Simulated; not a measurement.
Reactions of `CC(O)(F)CO`.

Program: an electronic-structure code. Geometries: PBE0-D4/def2-TZVP. ΔE: electronic, gas phase. CBS: MP2 limit from def2 TZ/QZ plus the TZ coupled-cluster correction, frozen cores. This one scheme is used for every species. DFT in def2-TZVPP. B3LYP here is the variant with VWN-RPA as its local correlation; programs differ in this. One conformer a species, not always the lowest.

```tsv
reaction	B2PLYP (kcal/mol)	B3LYP-D4 (kcal/mol)	CCSD(T)/CBS(def2) (kcal/mol)
`CC(O)(F)CO` + H–F → `CC(O)(F)F` + CH₃OH	-0.1	0.1	3.8
`CC(O)(F)CO` + H₂O → `CC(O)(O)F` + CH₃OH	2.1	2.3	4.8
`CC(O)(F)CO` + `PS` → `OCSP` + `CC(O)F`	5.6	4.9	6.6
`CC(O)(F)CO` + `O[SiH3]` → `OCO[SiH3]` + `CC(O)F`	9.3	8.9	11.6
```

Largest T1 diagnostic: 0.013, for `OCSP`.

Wall times of runs on species here: PBE0-D4/def2-TZVP vibrational analysis (9 runs), 0.8 s to 4.5 min each. They ran on 2 threads of various Arm Neoverse and Intel Xeon processors (where recorded). Some shared hosts; development build.
